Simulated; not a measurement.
Reactions of `O[SiH2][CH2][ZnH]`.

Gas-phase electronic energies from the program, PBE0-D4/def2-TZVP geometries. CCSD(T)/CBS adds triple-zeta CCSD(T) − MP2 to the extrapolated MP2 energy (def2 sets, frozen cores). This one scheme is used for every species. For Ga, Ge outer-core shells are correlated without core-valence functions, which leaves a few kJ/mol of doubt a bond. Scalar relativity is left out up to krypton. One conformer a species, not always the lowest.

Task: Order these by ΔE at CCSD(T)/CBS, lowest first. (Estimate.)
A. `O[SiH2][CH2][ZnH]` + H₂S → `O[SiH2]CS` + `[ZnH2]`
B. `O[SiH2][CH2][ZnH]` + `[NH2][GaH][OH]` → `[NH2][GaH][O][SiH2]O` + `[CH3][ZnH]`
C. `O[SiH2][CH2][ZnH]` + `BC[SiH2]CF` → `O[SiH2][SiH2]CF` + `BC[CH2][ZnH]`
D. `O[SiH2][CH2][ZnH]` + H₂ → `O[SiH3]` + `[CH3][ZnH]`
E. `O[SiH2][CH2][ZnH]` + `O[SiH](Cl)[O][GeH3]` → `[ZnH][O][GeH3]` + `O[SiH2]C[SiH](O)Cl`
F. `O[SiH2][CH2][ZnH]` + `CNC` → `C[N](C)[ZnH]` + `C[SiH2]O`
G. `O[SiH2][CH2][ZnH]` + `[NH2][ZnH]` → `O[SiH2][NH][ZnH]` + `[CH3][ZnH]`
H. `O[SiH2][CH2][ZnH]` + `BCO[SiH3]` → `[SiH3]O[CH2][ZnH]` + `BC[SiH2]O`

Result: B (-26.0 kcal/mol), G (-15.4 kcal/mol), F (-0.6 kcal/mol), D (+2.5 kcal/mol), H (+5.9 kcal/mol), E (+11.5 kcal/mol), A (+15.9 kcal/mol), C (+29.0 kcal/mol).

Largest T1 diagnostic: 0.016, for `[ZnH2]`.

Wall times of runs on species here (2 to 13 atoms): PBE0-D4/def2-TZVP relaxation (23 runs), 0.15 s to 3 min each on 2 to 4 threads, plus one NVIDIA H100 GPU for one of the runs; PBE0-D4/def2-TZVP vibrational analysis (16 runs), 0.15 s to 2.5 min each on 2 to 4 threads. They ran on various AMD EPYC, Arm Neoverse and Intel Xeon processors (where recorded). Some hosts and some GPUs were shared, and the program was a development build.
